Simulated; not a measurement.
The numbers below are computed, except where a source is named.
Problem. Coherent X-ray form factor from a spherical all-electron density. Level of theory: scalar-relativistic Kohn-Sham, LB94 model potential, spin-polarised, spherical densities, finite nucleus; Fermi nuclear charge, rms radius of each element as measured or else 0.836 A^(1/3) + 0.57 fm (a radial shooting solver on a logarithmic mesh with Libxc functionals).

sin(theta)/lambda (1/angstrom)  f0 (electrons)
0.05                                    59.894
0.1                                     59.577
0.15                                    59.054
0.2                                     58.333
0.25                                    57.427
0.3                                     56.347
0.4                                     53.737
0.5                                     50.650
0.6                                     47.246
0.8                                     40.115
1                                       33.405
1.25                                    26.545
1.5                                     21.651
2                                       16.261

The species is in the configuration that NIST lists as its ground one. Which atom or ion scatters so?

Solution. The francium ion Fr27+, [Kr] 4d10 4f14. Extrapolating in s^2 from the first two rows gives f0(0) = 60.0, near the electron count 60; among species with that count, the fall with angle is slower the higher Z, and the table is that of Z = 87; from so few rows the species is fixed only to a neighbour or two.

Run time: the run behind this took 0.3 s on one thread (processor not recorded).
